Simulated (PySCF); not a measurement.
Isomers of C7H7N.

All values: CAM-B3LYP/def2-SVPD (PySCF) at PBE0-D3(BJ)/def2-SVP geometries, gas phase, one conformer each. Core orbitals are frozen in the response; Δα² is half the sum of the squared differences of the principal polarisabilities.

(1) Rank by polarisability anisotropy Δα, highest first.
A. `[CH2:1]=[CH:2][C:3]1=[C:4]([CH2:5][C:6]#[N:7])[CH2:8]1` with C1–C2–C3–C4 180°, C3–C4–C5–C6 0°
B. `[CH2:1]=[N:2][c:3]1[cH:4][cH:5][cH:6][cH:7][cH:8]1` with C1–N2–C3–C4 44°
C. `[CH2:1]=[CH:2]/[CH:3]=[CH:4]/[CH:5]=[CH:6]/[C:7]#[N:8]` with C1–C2–C3–C4 180°, C3–C4–C5–C6 180°
D. `[CH2:1]=[CH:2][c:3]1[cH:4][cH:5][cH:6][cH:7][n:8]1` with C1–C2–C3–C4 180°
E. `[CH2:1]=[CH:2][c:3]1[cH:4][cH:5][n:6][cH:7][cH:8]1` with C1–C2–C3–C4 0°
F. `[CH2:1]=[CH:2]/[CH:3]=[CH:4]\[CH:5]=[CH:6]/[C:7]#[N:8]` with C1–C2–C3–C4 180°, C3–C4–C5–C6 180°

Answers

(1) C (23.87 Å³), F (19.62 Å³), D (10.16 Å³), E (9.69 Å³), B (9.05 Å³), A (8.16 Å³).

All values together:

```
         SMILES  μ (D)  HOMO (eV)  LUMO (eV)  α (Å³)  Δα (Å³)  ΔSCF removal energy (eV)
    C=Cc1ccccn1   1.90      -8.01      -0.33   13.53    10.16                      8.70
    C=Nc1ccccc1   1.54      -7.92      -0.13   13.36     9.05                      8.58
C=C/C=C/C=C\C#N   4.73      -7.94      -1.45   16.68    19.58                         –
C=CC1=C(CC#N)C1   3.36      -8.03      -0.23   13.30     8.16                         –
C=C/C=C/C=C/C#N   5.49      -7.96      -1.51   17.50    23.87                         –
C=C/C=C\C=C/C#N   4.91      -7.99      -1.43   16.35    19.62                         –
    C=Cc1ccncc1   2.55      -8.51      -0.61   13.37     9.69                      9.18
```

Conformers: `[CH2:1]=[CH:2][c:3]1[cH:4][cH:5][cH:6][cH:7][n:8]1` with C1–C2–C3–C4 180°; `[CH2:1]=[N:2][c:3]1[cH:4][cH:5][cH:6][cH:7][cH:8]1` with C1–N2–C3–C4 44°; `[CH2:1]=[CH:2]/[CH:3]=[CH:4]/[CH:5]=[CH:6]\[C:7]#[N:8]` with C1–C2–C3–C4 180°, C3–C4–C5–C6 180°; `[CH2:1]=[CH:2][C:3]1=[C:4]([CH2:5][C:6]#[N:7])[CH2:8]1` with C1–C2–C3–C4 180°, C3–C4–C5–C6 0°; `[CH2:1]=[CH:2]/[CH:3]=[CH:4]/[CH:5]=[CH:6]/[C:7]#[N:8]` with C1–C2–C3–C4 180°, C3–C4–C5–C6 180°; `[CH2:1]=[CH:2]/[CH:3]=[CH:4]\[CH:5]=[CH:6]/[C:7]#[N:8]` with C1–C2–C3–C4 180°, C3–C4–C5–C6 180°; `[CH2:1]=[CH:2][c:3]1[cH:4][cH:5][n:6][cH:7][cH:8]1` with C1–C2–C3–C4 0°.

A dash marks a removal energy that wasn't run or isn't settled.

Time and hardware: 7 timed runs behind this (TDDFT CAM-B3LYP/def2-SVPD; inputs of 15 atoms) needed 24 s to 4.3 min of wall time each (median 54 s), on one thread of Arm Neoverse V1 (where recorded). Some hosts were shared with other jobs.
